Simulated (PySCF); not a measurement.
# A computed series [M(OH)3(NH3)]−

Computed with PySCF 2.14.0, PBE0, def2-SVP on the ligands, density fitting, scalar-relativistic core potentials, no spin-orbit coupling, vacuum. Each member is relaxed from one template within its symmetry. Distances are means of the shortest metal–ligand contacts, charges and spins Mulliken's; removal energies are rigid, with the ligand's formal charge and no counterpoise, so too large; for an anion taken off a cation in vacuum most of it is the attraction of opposite charges, and multiply charged cations can part far more cheaply with an electron moved from ligand to metal. lcecp potentials hold a fixed number of 4f electrons in the core, out of states, spins and gaps.

```csv
metal,basis on the metal,point group,M–OH (Å),M–NH3 (Å),charge on M (e),removal of one OH (eV),unstable modes (below −25 cm⁻¹)
La,lcecp-0-SVP with ECP47,nearly Cs,2.384,2.885,0.47,4.15,not given
Ce,lcecp-0-SVP with ECP48,Cs,2.366,2.856,0.46,4.18,not given
Nd,lcecp-0-SVP with ECP50,C1,2.333,2.814,0.43,4.23,not given
Sm,lcecp-0-SVP with ECP52,"C1, nearly C3",2.306,2.768,0.42,4.29,not given
Eu,lcecp-0-SVP with ECP53,nearly C3,2.293,2.747,0.41,4.33,not given
Gd,lcecp-0-SVP with ECP54,"C1, nearly C3v",2.281,2.728,0.41,4.35,not given
Dy,lcecp-0-SVP with ECP56,C1,2.258,2.698,0.40,4.40,not given
Ra,CRENBL with ECP78,C1,2.499,2.999,0.61,4.07,not given
```

Question: What does the calculation give for Tm, lcecp-0-SVP with ECP59?

Answer: point group: C1, nearly C3, M–OH (Å): 2.229, M–NH3 (Å): 2.654, charge on M (e): 0.39, removal of one OH (eV): 4.44, unstable modes (below −25 cm⁻¹): not given.
```xyz
11

Tm    0.2017   -0.2396    0.2913
O     1.1641    1.4650    1.3543
H     1.8003    2.0657    1.7459
O    -1.5728   -1.2301    1.2111
H    -2.2092   -1.5622    1.8466
O     1.2685   -1.2218   -1.4011
H     1.6267   -1.8401   -2.0391
N    -1.2825    1.2968   -1.2836
H    -1.7970    1.9751   -0.7279
H    -0.7064    1.7940   -1.9575
H    -1.9478    0.7156   -1.7869
```

From La to Tm the M–OH distance shrinks by 0.16 Å, the lanthanide contraction, and the energy to remove one OH rises by 0.28 eV.

One start shape was tried for each, so a minimum needn't be the lowest isomer. Oxidation states forced by the potential, rare, strongly oxidising or of another configuration in reality: [La(OH)3(NH3)]−, [Ce(OH)3(NH3)]−, [Nd(OH)3(NH3)]−, [Gd(OH)3(NH3)]−, [Dy(OH)3(NH3)]−.

Timing: 27 timed runs behind this (inputs of 11 atoms) needed 1.5 s to 6.2 min of wall time each (median 26 s), on 2 threads of various AMD EPYC, Arm Neoverse and Intel Xeon processors. The hosts were shared with other jobs.
